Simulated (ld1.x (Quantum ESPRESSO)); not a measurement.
# Cutoff test, Sr, TM semilocal

ld1.x (Quantum ESPRESSO) 7.5 input, shortened:

```
&input
   title='Sr', zed=38., rel=1, dft='PZ', iswitch=3,
   config='[Kr] 4d0 5s2 5p0'
 /
 &inputp
   pseudotype=1, tm=.true., lloc=0,
   nlcc=.false.
 /
3
4P  2  1   6.00   0.00  1.55  1.55  0.0
4D  3  2   0.00   0.00  2.70  2.70  0.0
4S  1  0   2.00   0.00  1.60  1.60  0.0
 &test
   configts(1)='4s2 4p6 4d0 5s2 5p0'
 /
```

Occupied shells without a wave of their own: 5s. They enter only through the test configuration that unscreens the potential.

The pseudo-atom Hamiltonian at the reference potential is diagonalised in spherical Bessel functions j_l(qr) that vanish at 20 bohr, with q² up to the cutoff. All-electron valence levels (Ry): 4p -1.6798, 5p -0.0970, 4d -0.1033, 4s -3.0069, 5s -0.2680.

Q: How do the lowest levels (Ry) of each channel move with the cutoff, and are there ghosts?

A:

```json
{"cutoff (Ry)": "8", "p #1": "-1.5653", "p #2": "-0.0877", "d #1": "-0.0613", "d #2": "0.0578", "s #1": "-2.7237", "s #2": "-0.2478", "s #3": "0.0061", "Σ f·Δε (mRy)": "1305.4"}
{"cutoff (Ry)": "12", "p #1": "-1.6476", "p #2": "-0.0951", "d #1": "-0.0901", "d #2": "0.0521", "s #1": "-2.8299", "s #2": "-0.2546", "s #3": "0.0049", "Σ f·Δε (mRy)": "585.8"}
{"cutoff (Ry)": "18", "p #1": "-1.6527", "p #2": "-0.0959", "d #1": "-0.1022", "d #2": "0.0502", "s #1": "-2.9561", "s #2": "-0.2672", "s #3": "0.0025", "Σ f·Δε (mRy)": "277.4"}
{"cutoff (Ry)": "21", "p #1": "-1.6561", "p #2": "-0.0960", "d #1": "-0.1031", "d #2": "0.0501", "s #1": "-2.9796", "s #2": "-0.2703", "s #3": "0.0019", "Σ f·Δε (mRy)": "203.8"}
{"cutoff (Ry)": "30", "p #1": "-1.6725", "p #2": "-0.0969", "d #1": "-0.1033", "d #2": "0.0501", "s #1": "-2.9936", "s #2": "-0.2729", "s #3": "0.0014", "Σ f·Δε (mRy)": "72.2"}
{"cutoff (Ry)": "40", "p #1": "-1.6784", "p #2": "-0.0973", "d #1": "-0.1033", "d #2": "0.0501", "s #1": "-2.9968", "s #2": "-0.2730", "s #3": "0.0014", "Σ f·Δε (mRy)": "30.0"}
{"cutoff (Ry)": "50", "p #1": "-1.6790", "p #2": "-0.0974", "d #1": "-0.1033", "d #2": "0.0501", "s #1": "-3.0034", "s #2": "-0.2735", "s #3": "0.0013", "Σ f·Δε (mRy)": "12.4"}
{"cutoff (Ry)": "60", "p #1": "-1.6791", "p #2": "-0.0974", "d #1": "-0.1033", "d #2": "0.0501", "s #1": "-3.0059", "s #2": "-0.2738", "s #3": "0.0012", "Σ f·Δε (mRy)": "6.0"}
{"cutoff (Ry)": "70", "p #1": "-1.6795", "p #2": "-0.0974", "d #1": "-0.1033", "d #2": "0.0501", "s #1": "-3.0064", "s #2": "-0.2739", "s #3": "0.0012", "Σ f·Δε (mRy)": "3.0"}
{"cutoff (Ry)": "90", "p #1": "-1.6798", "p #2": "-0.0974", "d #1": "-0.1033", "d #2": "0.0501", "s #1": "-3.0066", "s #2": "-0.2739", "s #3": "0.0012", "Σ f·Δε (mRy)": "0.9"}
{"cutoff (Ry)": "110", "p #1": "-1.6798", "p #2": "-0.0974", "d #1": "-0.1033", "d #2": "0.0501", "s #1": "-3.0068", "s #2": "-0.2739", "s #3": "0.0012", "Σ f·Δε (mRy)": "0.2"}
{"cutoff (Ry)": "400", "p #1": "-1.6798", "p #2": "-0.0974", "d #1": "-0.1033", "d #2": "0.0501", "s #1": "-3.0069", "s #2": "-0.2739", "s #3": "0.0012", "Σ f·Δε (mRy)": "0.0"}
```

Result: no extra level below or beside the all-electron valence levels (p, d, s tested); the semilocal form is local in each channel, so this says nothing of the separable form that plane-wave codes build from it; 10 mRy is reached at 55 Ry and 1 mRy at 90 Ry.

Its largest configuration-test error is -317 meV.

Time and hardware: the calculation behind this needed 2.2 s of wall time on one thread (processor not recorded).
